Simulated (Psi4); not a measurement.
ClSr, charge +1, singlet, geometry from GFN2-xTB (such geometries of metal compounds can be far from the true shape) (all electrons, no relativity).

Psi4 was given this input:
```
memory 2 GB

molecule {
1 1
  Sr   -0.00000000   -0.00000000   -0.76811428
  Cl    0.00000000    0.00000000    1.71696133
}

set basis sto-3g
set scf_type pk

energy('pbe0')
print_variables()
```

Q: Predict the nuclear repulsion energy from Psi4 1.11 with PBE0/STO-3G.

A: 137.5606 Eh

Q: Estimate the number of basis functions that PBE0/STO-3G returns for this input.

A: 31

Q: What is the computed total energy (PBE0/STO-3G)?

A: -3555.3319 Eh
